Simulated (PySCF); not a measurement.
Job file and geometry (Å, from GFN2-xTB) of an NMR shielding run on `C=CC1(B(F)Br)CCC1`, C6H9BBrF, GIAO PBE0/pcSseg-1 NMR shielding, non-relativistic, gas phase in PySCF; density fitting, a coarse starting grid and PySCF grid level 2 are the driver's defaults:

```
$ OMP_NUM_THREADS=1 python probes_run.py task.json out

{"job": {"kind": "nmr", "xc": "PBE0", "basis": "pcSseg-1"}, "charge": 0, "multiplicity": 1}
C      2.414003     0.333815    -0.268237
C      1.200005     0.657483    -0.677550
C     -0.074889     0.284300     0.037562
B     -0.321245     1.500440     1.021064
F      0.138599     1.481600     2.254253
Br    -1.179704     3.083181     0.484731
C     -0.127820    -1.130214     0.669014
C     -1.452574    -1.388969    -0.061273
C     -1.241846    -0.119167    -0.898025
H      2.578323    -0.235198     0.631516
H      3.291451     0.621930    -0.820727
H      1.056935     1.248701    -1.573460
H     -0.162711    -1.163776     1.756385
H      0.681122    -1.767458     0.318406
H     -2.318726    -1.325623     0.594578
H     -1.504925    -2.318376    -0.623350
H     -0.903282    -0.329789    -1.910650
H     -2.081474     0.573438    -0.945894
```

Q: Write the output of this run.

A: 
```
coarse grid: 71144 points
cycle   1  E = -2931.8573411894  dE =  7.866e-03  |g| = 8.729e-01  |ddm| = 3.996e+00
cycle   2  E = -2931.8193291553  dE =  3.801e-02  |g| = 8.400e-01  |ddm| = 9.098e-01
cycle   3  E = -2931.9227090339  dE = -1.034e-01  |g| = 2.261e-01  |ddm| = 6.439e-01
cycle   4  E = -2931.9301266664  dE = -7.418e-03  |g| = 5.273e-02  |ddm| = 1.565e-01
cycle   5  E = -2931.9305916488  dE = -4.650e-04  |g| = 1.578e-02  |ddm| = 5.523e-02
cycle   6  E = -2931.9306480538  dE = -5.641e-05  |g| = 4.836e-03  |ddm| = 1.825e-02
cycle   7  E = -2931.9306536700  dE = -5.616e-06  |g| = 1.155e-03  |ddm| = 4.779e-03
final grid: 151488 points
cycle   8  E = -2931.9305688428  dE =  2.826e-07  |g| = 1.667e-03  |ddm| = 3.511e-03
cycle   9  E = -2931.9305677305  dE =  1.112e-06  |g| = 2.674e-03  |ddm| = 3.496e-03
cycle  10  E = -2931.9305695090  dE = -1.779e-06  |g| = 2.557e-04  |ddm| = 2.216e-03
cycle  11  E = -2931.9305695249  dE = -1.583e-08  |g| = 2.793e-05  |ddm| = 2.674e-04
cycle  12  E = -2931.9305695250  dE = -1.264e-10  |g| = 7.739e-06  |ddm| = 2.628e-05
converged SCF energy = -2931.9305695250

GIAO shielding tensors (ppm)
atom      isotropic    diamagn.    paramagn.     s11        s22        s33       span
  0 C       63.230     254.808    -191.578    -52.298     71.745    170.244    222.542
  1 C       33.529     254.723    -221.194    -83.880     44.802    139.666    223.546
  2 C      142.110     254.919    -112.809    123.859    147.007    155.464     31.606
  3 B       50.657     191.240    -140.583      9.024     69.477     73.471     64.447
  4 F      187.090     466.922    -279.832     24.783    136.628    399.859    375.076
  5 Br    2342.651    3125.348    -782.697   1805.667   2547.441   2674.845    869.178
  6 C      153.187     247.616     -94.429    131.255    147.106    181.200     49.945
  7 C      169.151     251.035     -81.884    159.442    167.666    180.346     20.903
  8 C      151.483     248.506     -97.023    132.321    144.456    177.673     45.352
  9 H       26.343      32.335      -5.992     21.898     25.595     31.536      9.638
 10 H       26.161      28.770      -2.608     23.053     25.346     30.085      7.032
 11 H       25.476      31.823      -6.347     22.143     25.029     29.256      7.113
 12 H       28.915      31.311      -2.396     25.775     27.401     33.569      7.794
 13 H       29.485      32.112      -2.628     26.148     28.684     33.623      7.475
 14 H       29.775      30.400      -0.625     26.783     27.370     35.172      8.389
 15 H       29.812      29.847      -0.035     26.138     26.239     37.060     10.921
 16 H       29.461      31.653      -2.191     26.444     28.326     33.614      7.171
 17 H       29.054      31.382      -2.329     25.010     29.361     32.790      7.780
```

Relativistic effects, spin–orbit coupling among them, are left out; they matter for Br and for the light atoms bonded to it.

Size and cost of the density-fitted run: 222 basis functions, 88 s wall time on 1 thread of an Arm Neoverse N1, shared host; peak memory 0.94 GiB.
